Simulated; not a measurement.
Cost and result for the atomization energy of C3H6AlFSi, SMILES `F[C]1=C([SiH3])[CH2][AlH]1` (12 atoms, 12 bonds).

```
atom    x (Å)    y (Å)    z (Å)
  F1  -0.6345  -2.3308  -0.7166
  C2   0.2324  -1.3292  -0.5539
  C3  -0.1040  -0.1348  -0.0211
 Si4  -1.7850   0.4072   0.5934
  C5   1.1159   0.7946   0.0297
 Al6   2.0503  -0.7305  -0.7869
  H7  -2.2057   1.6134  -0.1698
  H8  -2.8069  -0.6580   0.4437
  H9  -1.6693   0.7897   2.0267
 H10   0.9760   1.7072  -0.5553
 H11   1.3767   1.0915   1.0488
 H12   3.4542  -1.2203  -1.3388
```

Charge 0, multiplicity 1. Geometry: relaxed with PBE0-D4/def2-TZVP. Program: an electronic-structure code. All runs use 4 threads of an Arm Neoverse V2 on a shared host. Times are those of one run each, without the atoms' runs, and a repeat can differ threefold. Electronic energies, without spin–orbit coupling; frozen cores. CCSD(T)/CBS adds CCSD(T) − MP2 in def2-TZVPP to the MP2 limit, and its time is that of the two runs behind it. T1 = 0.013. B3LYP takes the VWN-RPA correlation (the form of Gaussian; ORCA's B3LYP/G).

CCSD(T)/CBS is a level of theory with its own doubt, some kJ/mol a heavy atom from the limit and from the frozen cores, so smaller differences don't rank the functionals.

```tsv
level	functions	wall time
PBE-D4/def2-TZVPP (with forces)	292	3.2 s
PBE0-D4/def2-TZVPP	292	4.2 s
r2SCAN-D4/def2-TZVPP (with forces)	292	6.5 s
B3LYP-D4/def2-TZVPP (with forces)	292	6.5 s
B2PLYP/def2-TZVPP	292	8 s
ωB97X-V/def2-TZVPP	292	11 s
ωB97M-V/def2-TZVPP (with forces)	292	15 s
MP2/def2-QZVPP	548	32 s
CCSD(T)/def2-TZVPP	292	4.5 min
CCSD(T)/CBS(def2)	–	5.1 min
```

(1) What atomization energy does each give, and how far from CCSD(T)/CBS? (Estimate.)

Results:

(1) The program gave:
```json
{"level": "PBE-D4/def2-TZVPP (with forces)", "atomization (kJ/mol)": "4472.4", "difference from CCSD(T)/CBS": "98.1", "per bond": "8.2"}
{"level": "PBE0-D4/def2-TZVPP", "atomization (kJ/mol)": "4396.2", "difference from CCSD(T)/CBS": "21.9", "per bond": "1.8"}
{"level": "r2SCAN-D4/def2-TZVPP (with forces)", "atomization (kJ/mol)": "4403.7", "difference from CCSD(T)/CBS": "29.4", "per bond": "2.4"}
{"level": "B3LYP-D4/def2-TZVPP (with forces)", "atomization (kJ/mol)": "4367.6", "difference from CCSD(T)/CBS": "-6.7", "per bond": "-0.6"}
{"level": "B2PLYP/def2-TZVPP", "atomization (kJ/mol)": "4324.2", "difference from CCSD(T)/CBS": "-50.1", "per bond": "-4.2"}
{"level": "ωB97X-V/def2-TZVPP", "atomization (kJ/mol)": "4400.2", "difference from CCSD(T)/CBS": "25.9", "per bond": "2.2"}
{"level": "ωB97M-V/def2-TZVPP (with forces)", "atomization (kJ/mol)": "4394.4", "difference from CCSD(T)/CBS": "20.1", "per bond": "1.7"}
{"level": "MP2/def2-QZVPP", "atomization (kJ/mol)": "4415.1", "difference from CCSD(T)/CBS": "40.8", "per bond": "3.4"}
{"level": "CCSD(T)/def2-TZVPP", "atomization (kJ/mol)": "4260.7", "difference from CCSD(T)/CBS": "-113.6", "per bond": "-9.5"}
{"level": "CCSD(T)/CBS(def2)", "atomization (kJ/mol)": "4374.3", "difference from CCSD(T)/CBS": "0.0", "per bond": "0.0"}
```

In def2-TZVPP, CCSD(T) changes the Hartree–Fock value by +1060.6 kJ/mol (the triples alone add +74.6 kJ/mol) and MP2 changes it by +1147.5 kJ/mol; breaking electron pairs costs correlation energy, which Hartree–Fock lacks. From PBE to PBE0 (25 % exact exchange), in def2-TZVPP and without D4, the atomization energy moves by −71.9 kJ/mol: exact exchange takes away binding that semilocal exchange gives to molecules. The D4 term adds +46.8 kJ/mol with B3LYP and +24.6 kJ/mol with PBE0; it sums over pairs of atoms, weighted by their polarisabilities, and B3LYP, whose exchange is more repulsive, gets the larger term.
